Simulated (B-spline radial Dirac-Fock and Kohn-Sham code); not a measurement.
## Core-level shifts of thorium with charge state

Model: Dirac-Fock (average of configuration) total-energy differences with a finite nucleus, the Breit interaction including its frequency dependence, and self-energy and vacuum-polarisation corrections. Program: an atomic code on a B-spline grid. Each ion is free and in its tabulated ground configuration. The model has no electron correlation.

Reference: Th, [Rn] 6d2 7s2, with 2s 20486.3 eV, 2p1/2 19701.3 eV, 3p1/2 4846.3 eV, 4p3/2 982.3 eV, 4f5/2 353.4 eV, Kα1 (K-L3) 93342.3 eV, Kβ1 (K-M3) 105588.7 eV, Lα1 (L3-M5) 12965.7 eV. Shifts from it, in eV (a dash: the subshell is empty, belongs to an open shell averaged over j, or its hole state is left out as unreliable):

| ion | configuration | 2s | 2p1/2 | 3p1/2 | 4p3/2 | 4f5/2 | Kα1 | Kβ1 | Lα1 |
| --- | --- | --- | --- | --- | --- | --- | --- | --- | --- |
| Th⁺ | [Rn] 6d1 7s2 | +8.5 | +8.5 | +8.5 | +8.4 | +8.4 | -0.07 | -0.06 | +0.02 |
| Th²⁺ | [Rn] 5f1 6d1 | +8.8 | +8.9 | +8.4 | +8.4 | +8.4 | +0.41 | +0.86 | +0.40 |
| Th³⁺ | [Rn] 5f1 | +18.9 | +19.0 | +18.5 | +18.4 | +18.5 | +0.35 | +0.84 | +0.44 |
| Th⁴⁺ | [Xe] 4f14 5d10 6s2 6p6 | +35.7 | +35.7 | +35.6 | +35.4 | +35.4 | -0.08 | +0.02 | +0.09 |
| Th⁵⁺ | [Xe] 4f14 5d10 6s2 6p5 | ? | ? | ? | ? | ? | ? | ? | ? |
| Th⁶⁺ | [Xe] 4f14 5d10 6s2 6p4 | +66.7 | +66.7 | +66.3 | +65.8 | +65.9 | +0.40 | +0.80 | +0.33 |

**Question.** Give the missing shifts for Th⁵⁺.

**Answer.** 2s +50.8, 2p1/2 +50.9, 3p1/2 +50.6, 4p3/2 +50.3, 4f5/2 +50.3, Kα1 +0.14, Kβ1 +0.37, Lα1 +0.21 (eV).

Over this range L1 (2s) moves by +66.7 eV and Kα1 by +0.4 eV: a line is a difference of two levels that shift in the same direction.

Values without a named source are computed, but for edge energies of neutral atoms, which are taken from tables.
